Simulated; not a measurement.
Correlation energies from several functionals, in hartree. Species: Rn3+ [Hg] 6p3; Au+ [Xe] 4f14 5d10; Th4+ [Rn]; Po24+ [Kr] 4d10 4f14; Au [Xe] 4f14 5d10 6s1. Method: non-relativistic Kohn-Sham, PBE, spin-polarised, spherical densities, point nucleus; computed with a radial shooting solver on a logarithmic mesh with Libxc functionals. Every spin shell is full or empty, so the densities are truly spherical. Functionals are evaluated on that one density, not self-consistently.

functional,Rn3+,Au+,Th4+,Po24+,Au
PW92,-8.8252,-8.1735,-9.2452,-7.1057,-8.2048
VWN5,-8.8611,-8.2070,-9.2817,-7.1328,-8.2384
PZ,-8.8319,-8.1797,-9.2568,-7.1214,-8.2108
Wigner,-4.4466,-4.2345,-4.6801,-3.3230,-4.2593
Chachiyo,-8.7311,-8.0836,-9.1502,-7.0484,-8.1138
PBE,-5.1961,-4.8160,-5.4547,-3.9940,-4.8333
PBEsol,-5.8126,-5.3874,-6.0976,-4.4719,-5.4097
AM05,-8.3304,-7.7022,-8.7299,-6.7093,-7.7298
revTPSS,-5.2326,-4.8533,-5.4942,-4.0161,-4.8715
B95,-6.4842,-5.9658,-6.8370,-5.1807,-5.9813
Tao-Mo,-5.0832,-4.7083,-5.3392,-3.9119,-4.7245

Run times: 5 timed runs behind this took 0.31 to 0.44 s of wall time each (median 0.43 s), on one thread of Arm Neoverse N1. The hosts were shared with other jobs, which can slow a run.
